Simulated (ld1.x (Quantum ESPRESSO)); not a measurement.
Logarithmic derivatives: Ni (Z = 28), TM

Ni, norm-conserving Troullier–Martins (Kleinman–Bylander form), made with ld1.x (Quantum ESPRESSO) 7.5 (PBE, scalar-relativistic). Core [Ne], reference 3s2 3p6 3d8 4s2 4p0. Waves: 3s (bound): rc 0.65 bohr; 3d (bound): rc 0.70 bohr; 3p (bound): rc 1.00 bohr. Local part: the p channel. Core correction: none.

Occupied shells without a wave of their own: 4s. They enter only through the test configuration that unscreens the potential.

The phase is arctan(r·u′/u) with u = r·R(r), unwrapped; energies in Ry, scanned from -10 to 5 Ry. A pole is an energy at which the radial function vanishes at the test radius. The pseudo phase is shifted by a multiple of π to meet the all-electron one at the reference energy, and phase errors are pseudo minus all-electron; the curves can meet again beyond the range given. Levels narrower than the energy grid can be missing from the lists of poles.

Q: For each channel, where are the poles, and over which energies does the pseudopotential scatter like the atom?

A:

```tsv
channel	radius (bohr)	reference energy (Ry)	poles, all-electron	poles, pseudo	unbroken range about the reference energy with phases within 0.05 rad	phase error 1 Ry above the reference energy (rad)
s	1.10	-8.16	-5.15	-5.17	the whole range	-0.000
p	1.10	-5.25	-1.93	-1.95	the whole range	-0.000
d	1.10	-0.65	2.75	2.76	the whole range	+0.000
```

Phases in the d channel:

| E (Ry) | all-electron | pseudo |
| --- | --- | --- |
| -10.00 | 1.267 | 1.267 |
| -9.76 | 1.262 | 1.262 |
| -9.52 | 1.258 | 1.258 |
| -9.28 | 1.253 | 1.252 |
| -9.04 | 1.247 | 1.247 |
| -8.80 | 1.242 | 1.242 |
| -8.56 | 1.236 | 1.236 |
| -8.32 | 1.230 | 1.230 |
| -8.08 | 1.223 | 1.223 |
| -7.84 | 1.216 | 1.216 |
| -7.60 | 1.209 | 1.209 |
| -7.36 | 1.201 | 1.201 |
| -7.12 | 1.193 | 1.192 |
| -6.88 | 1.183 | 1.183 |
| -6.64 | 1.174 | 1.173 |
| -6.40 | 1.163 | 1.163 |
| -6.16 | 1.152 | 1.151 |
| -5.92 | 1.139 | 1.139 |
| -5.68 | 1.126 | 1.125 |
| -5.44 | 1.111 | 1.110 |
| -5.20 | 1.094 | 1.094 |
| -4.96 | 1.076 | 1.075 |
| -4.72 | 1.055 | 1.055 |
| -4.48 | 1.032 | 1.032 |
| -4.24 | 1.006 | 1.005 |
| -4.00 | 0.976 | 0.975 |
| -3.76 | 0.941 | 0.941 |
| -3.52 | 0.901 | 0.900 |
| -3.28 | 0.853 | 0.853 |
| -3.04 | 0.796 | 0.796 |
| -2.80 | 0.727 | 0.727 |
| -2.56 | 0.644 | 0.643 |
| -2.32 | 0.541 | 0.540 |
| -2.08 | 0.414 | 0.413 |
| -1.84 | 0.258 | 0.258 |
| -1.60 | 0.074 | 0.074 |
| -1.36 | -0.133 | -0.133 |
| -1.12 | -0.348 | -0.347 |
| -0.88 | -0.553 | -0.552 |
| -0.64 | -0.734 | -0.734 |
| -0.40 | -0.886 | -0.886 |
| -0.16 | -1.010 | -1.010 |
| 0.08 | -1.112 | -1.111 |
| 0.32 | -1.194 | -1.194 |
| 0.56 | -1.262 | -1.262 |
| 0.80 | -1.319 | -1.319 |
| 1.04 | -1.367 | -1.366 |
| 1.28 | -1.407 | -1.407 |
| 1.52 | -1.443 | -1.443 |
| 1.76 | -1.474 | -1.474 |
| 2.00 | -1.501 | -1.501 |
| 2.24 | -1.526 | -1.526 |
| 2.48 | -1.548 | -1.548 |
| 2.72 | -1.568 | -1.568 |
| 2.96 | -1.587 | -1.586 |
| 3.20 | -1.604 | -1.603 |
| 3.44 | -1.620 | -1.619 |
| 3.68 | -1.635 | -1.634 |
| 3.92 | -1.649 | -1.648 |
| 4.16 | -1.662 | -1.662 |
| 4.40 | -1.675 | -1.675 |
| 4.64 | -1.688 | -1.687 |
| 4.88 | -1.700 | -1.699 |

The run behind this needed 5.1 s on one thread (processor not recorded).
